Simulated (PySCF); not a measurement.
Ga2(mu-F)2(Cl)4 (Cl4F2Ga2), SMILES [F][Ga]([Cl])[Cl].[F][Ga]([Cl])[Cl] (of the two monomers; the molecule is their bridged dimer), neutral, multiplicity 1.

Geometry: TPSSh-D3(BJ)/def2-SVP. The isomer is the one that the SMILES or the coordinates give; other isomers of the formula were not compared.

These are PBE0/def2-SVP in PySCF values and carry that method's errors.

Symmetry labels are those of the subgroup D2h that the program uses (full group D2h).

Computed valence orbital energies around the gap with their symmetry:
```csv
orbital,symmetry,energy (eV)
HOMO−7,B3u,-10.09
HOMO−6,Ag,-10.01
HOMO−5,B2g,-9.92
HOMO−4,B1u,-9.85
HOMO−3,Au,-9.70
HOMO−2,B1g,-9.68
HOMO−1,B2u,-9.61
HOMO,B3g,-9.57
LUMO,Ag,-2.08
LUMO+1,B1u,-1.01
LUMO+2,B3u,-0.44
LUMO+3,B2g,0.77
```
